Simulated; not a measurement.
**Nudged elastic band run: BClF$_{2}$H$_{5}$NSi**

input.yaml

```yaml
crystal:
  periodic: [false, false, false]
  atoms:
    - { symbol: B, position_ang: [0.037021, -0.188282, 0.250828] }
    - { symbol: Cl, position_ang: [0.110768, 0.8635, 1.817107] }
    - { symbol: F, position_ang: [1.204128, -0.154428, -0.474551] }
    - { symbol: F, position_ang: [-1.10466, 0.019407, -0.483905] }
    - { symbol: "N", position_ang: [-0.075864, -1.753119, 0.834257] }
    - { symbol: H, position_ang: [0.005797, -2.383475, 0.017459] }
    - { symbol: Si, position_ang: [1.166414, -2.170299, 2.151636] }
    - { symbol: H, position_ang: [1.392196, -3.643834, 1.991559] }
    - { symbol: H, position_ang: [2.410055, -1.41064, 1.875606] }
    - { symbol: H, position_ang: [0.535415, -1.888298, 3.467734] }
    - { symbol: H, position_ang: [-1.039669, -1.870733, 1.18637] }
basis:
  gaussian: { orbitals: def2-SVP }
hamiltonian:
  xc: blyp
  dispersion: d4
neb:
  order_check: false
  images: 5
  f_tol: 0.03
  max_iterations: 60
  initial_path: linear
  final_atoms:
    - { symbol: B, position_ang: [0.22207423, -0.91744043, -0.35950595] }
    - { symbol: Cl, position_ang: [-0.59243529, 1.02888721, 2.55687191] }
    - { symbol: F, position_ang: [1.44093112, -0.41245614, -0.58792553] }
    - { symbol: F, position_ang: [-0.74950258, -0.6618523, -1.24386293] }
    - { symbol: "N", position_ang: [-0.02477188, -1.70320971, 0.80737688] }
    - { symbol: H, position_ang: [-0.94998141, -2.14477434, 0.84927067] }
    - { symbol: Si, position_ang: [1.22088097, -2.29799297, 1.95243772] }
    - { symbol: H, position_ang: [1.9753724, -3.4544476, 1.36663955] }
    - { symbol: H, position_ang: [2.15653944, -1.17739086, 2.25650837] }
    - { symbol: H, position_ang: [0.48373007, -2.74877348, 3.17445893] }
    - { symbol: H, position_ang: [-0.54123607, -0.09075038, 1.86183037] }
```

Launched with:

```bash
$ dft run input.yaml --threads 4 --pin off --max-ram 5120MiB --backend cpu --events-out ev --progress --plain --runs-dir out
```

Output, in part (warnings, iteration lines, the closing report on the highest movable image, with atoms numbered from 0):

```
NEB end point (image 0): max|allowed force component| = 1.545e-2 eV/Å (the criterion of neb.relax_end_points is 1.000e-2)
NEB end point (image 6): max|allowed force component| = 3.080e-2 eV/Å (the criterion of neb.relax_end_points is 1.000e-2)
NEB iter   1: max|band force component| = 1.721e1 eV/Å  barrier→ = 3.9721 eV  barrier← = 3.6413 eV  Δτ_max = 0.2000 Å  (200 SCF iters)
NEB iter   2: max|band force component| = 1.412e0 eV/Å  barrier→ = 1.1539 eV  barrier← = 0.8231 eV  Δτ_max = 0.2000 Å  (169 SCF iters)
NEB iter   3: max|band force component| = 3.407e0 eV/Å  barrier→ = 0.9930 eV  barrier← = 0.6621 eV  Δτ_max = 0.1005 Å  (158 SCF iters)
NEB iter   4: max|band force component| = 9.905e-1 eV/Å  barrier→ = 0.8432 eV  barrier← = 0.5123 eV  Δτ_max = 0.1992 Å  (167 SCF iters)
NEB iter   5: max|band force component| = 9.213e-1 eV/Å  barrier→ = 0.7800 eV  barrier← = 0.4492 eV  Δτ_max = 0.1714 Å  (155 SCF iters)
NEB iter   6: max|band force component| = 6.628e-1 eV/Å  barrier→ = 0.6902 eV  barrier← = 0.3593 eV  Δτ_max = 0.1988 Å  (148 SCF iters)
NEB iter   7: max|band force component| = 7.794e-1 eV/Å  barrier→ = 0.5823 eV  barrier← = 0.2515 eV  CI = image 4  Δτ_max = 0.2000 Å  (158 SCF iters)
NEB iter   8: max|band force component| = 9.048e-1 eV/Å  barrier→ = 0.6049 eV  barrier← = 0.2740 eV  CI = image 4  Δτ_max = 0.2000 Å  (145 SCF iters)
NEB iter   9: max|band force component| = 8.944e-1 eV/Å  barrier→ = 0.6944 eV  barrier← = 0.3635 eV  CI = image 4  Δτ_max = 0.1979 Å  (143 SCF iters)
NEB iter  10: max|band force component| = 1.039e0 eV/Å  barrier→ = 0.9778 eV  barrier← = 0.6470 eV  CI = image 4  Δτ_max = 0.2000 Å  (151 SCF iters)
NEB iter  11: max|band force component| = 1.118e0 eV/Å  barrier→ = 1.0891 eV  barrier← = 0.7583 eV  CI = image 4  Δτ_max = 0.1009 Å  (157 SCF iters)
NEB iter  12: max|band force component| = 1.116e0 eV/Å  barrier→ = 1.0203 eV  barrier← = 0.6895 eV  CI = image 4  Δτ_max = 0.0500 Å  (147 SCF iters)
NEB iter  13: max|band force component| = 3.540e-1 eV/Å  barrier→ = 0.9979 eV  barrier← = 0.6670 eV  CI = image 4  Δτ_max = 0.0999 Å  (147 SCF iters)
NEB iter  14: max|band force component| = 3.470e-1 eV/Å  barrier→ = 0.9798 eV  barrier← = 0.6489 eV  CI = image 4  Δτ_max = 0.0992 Å  (147 SCF iters)
NEB iter  15: max|band force component| = 2.589e-1 eV/Å  barrier→ = 0.9649 eV  barrier← = 0.6340 eV  CI = image 4  Δτ_max = 0.0914 Å  (148 SCF iters)
NEB iter  16: max|band force component| = 1.765e-1 eV/Å  barrier→ = 0.9537 eV  barrier← = 0.6228 eV  CI = image 4  Δτ_max = 0.1000 Å  (148 SCF iters)
NEB iter  17: max|band force component| = 1.192e-1 eV/Å  barrier→ = 0.9420 eV  barrier← = 0.6111 eV  CI = image 4  Δτ_max = 0.1000 Å  (145 SCF iters)
NEB iter  18: max|band force component| = 1.225e-1 eV/Å  barrier→ = 0.9333 eV  barrier← = 0.6024 eV  CI = image 4  Δτ_max = 0.0500 Å  (145 SCF iters)
NEB iter  19: max|band force component| = 1.003e-1 eV/Å  barrier→ = 0.9298 eV  barrier← = 0.5990 eV  CI = image 4  Δτ_max = 0.0500 Å  (140 SCF iters)
NEB iter  20: max|band force component| = 5.314e-2 eV/Å  barrier→ = 0.9268 eV  barrier← = 0.5960 eV  CI = image 4  Δτ_max = 0.0500 Å  (139 SCF iters)
NEB iter  21: max|band force component| = 5.642e-2 eV/Å  barrier→ = 0.9245 eV  barrier← = 0.5937 eV  CI = image 4  Δτ_max = 0.0250 Å  (142 SCF iters)
NEB iter  22: max|band force component| = 1.951e-1 eV/Å  barrier→ = 0.9236 eV  barrier← = 0.5928 eV  CI = image 4  Δτ_max = 0.0125 Å  (144 SCF iters)
NEB iter  23: max|band force component| = 2.844e-2 eV/Å  barrier→ = 0.9233 eV  barrier← = 0.5924 eV  CI = image 4  Δτ_max = 0.0250 Å  (138 SCF iters)
NEB iter  24: max|band force component| = 2.385e-2 eV/Å  barrier→ = 0.9227 eV  barrier← = 0.5919 eV  CI = image 4  Δτ_max = 0.0465 Å  (31 SCF iters)
NEB iter  25: max|band force component| = 4.183e-2 eV/Å  barrier→ = 0.9222 eV  barrier← = 0.5914 eV  CI = image 4  Δτ_max = 0.0232 Å  (30 SCF iters)
NEB iter  26: max|band force component| = 4.178e-2 eV/Å  barrier→ = 0.9223 eV  barrier← = 0.5914 eV  CI = image 4  Δτ_max = 0.0233 Å  (137 SCF iters)
NEB iter  27: max|band force component| = 1.906e-2 eV/Å  barrier→ = 0.9221 eV  barrier← = 0.5913 eV  CI = image 4  Δτ_max = 0.0000 Å  (288 SCF iters)
Total energy: -28072.75048409 eV, -1031.6545518964 hartree
Atom 0 at     0.112926    -0.737567    -0.095626 Å, force     0.005037     0.001144    -0.002339 eV/Å
Atom 1 at    -0.436833     1.232278     1.266968 Å, force     0.000558     0.000540     0.002436 eV/Å
Atom 2 at     1.390813    -0.541539    -0.443647 Å, force    -0.001203    -0.001101     0.000109 eV/Å
Atom 3 at    -0.838173    -0.778415    -1.031291 Å, force    -0.001976     0.000153     0.001871 eV/Å
Atom 4 at    -0.133615    -1.484838     1.211542 Å, force    -0.003947    -0.002765    -0.003424 eV/Å
Atom 5 at    -1.024474    -2.002297     1.193292 Å, force     0.001314    -0.001560    -0.000312 eV/Å
Atom 6 at     1.241075    -2.334707     2.044414 Å, force    -0.000701     0.001665     0.000887 eV/Å
Atom 7 at     1.841711    -3.360985     1.139103 Å, force     0.000343    -0.000177     0.000578 eV/Å
Atom 8 at     2.230156    -1.285262     2.414781 Å, force    -0.000048     0.000267    -0.000431 eV/Å
Atom 9 at     0.646071    -2.986116     3.250816 Å, force     0.000115     0.000596     0.000636 eV/Å
Atom 10 at    -0.388055    -0.300753     1.683748 Å, force     0.000508     0.001237    -0.000011 eV/Å
Dipole moment:     0.034855    -0.942512     0.385508 e Å
```

The run converged. The band force fell under the threshold earlier too, but the program's further tests of the path sent the band on. Beside the main top the profile has a ripple of under 15 meV (maxima at images 1, 4), which may be a very shallow well or noise. Another band between the same ends (5 images) ends at a top of the same energy, where a vibrational analysis finds 1 clearly imaginary mode. The orbitals stay closed-shell, which can raise the energy where a bond breaks towards radicals; this wasn't checked here.

Final band (atoms are numbered from 1 in the order of the input):

| image | path coordinate (Å) | energy (kJ/mol) | B1–Cl2 (Å) | N5–H11 (Å) | Cl2–H11 (Å) |
| --- | --- | --- | --- | --- | --- |
| 0 | 0.00 | 0.0 | 1.89 | 1.03 | 3.03 |
| 1 | 1.09 | 2.1 | 1.88 | 1.03 | 2.83 |
| 2 | 2.18 | 0.7 | 1.88 | 1.03 | 2.74 |
| 3 | 3.27 | 1.1 | 1.88 | 1.03 | 2.54 |
| 4 | 4.36 | 89.0 | 2.46 | 1.30 | 1.59 |
| 5 | 5.25 | 34.1 | 3.24 | 1.98 | 1.32 |
| 6 | 6.13 | 31.9 | 3.60 | 1.99 | 1.32 |

Time of the run: 89 s on 4 threads of Intel(R) Xeon(R) 6975P-C (Granite Rapids) (shared host), peak memory 0.18 GiB.
